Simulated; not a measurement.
The structure below was handed to an optimiser as a first guess. SbI3 (intended: SMILES [I][Sb]([I])[I]), every atom displaced at random, sigma 0.10 A.

```xyz
4

Sb    -0.0624    -0.1239     1.1491
I     -1.8088    -1.4577    -0.3185
I     -0.3085     2.3714    -0.4075
I      2.1797    -0.7898    -0.4230
```
Charge 0, spin multiplicity 1.

### Question
What does the optimisation end at, by PBE0/def2-TZVP with def2 ECPs, restricted?

### Answer
After 5 energy evaluations the energy has fallen by 7.95 kcal/mol and the intended bonds are there. The end point (C3v): minimum.

Final geometry:
```xyz
4

Sb     0.0117    -0.0036     0.9557
I     -1.8767    -1.5026    -0.3008
I     -0.3695     2.3747    -0.3055
I      2.2345    -0.8685    -0.3493
```

Bonds are judged by distance (1.2 times the sum of covalent radii, 1.32 for bridging hydrogen, 1.5 where pieces are held stiffly; atoms across a flat four-ring of two O, N, S or halogen bridges, and doubly bridged s-block atoms, are not joined).
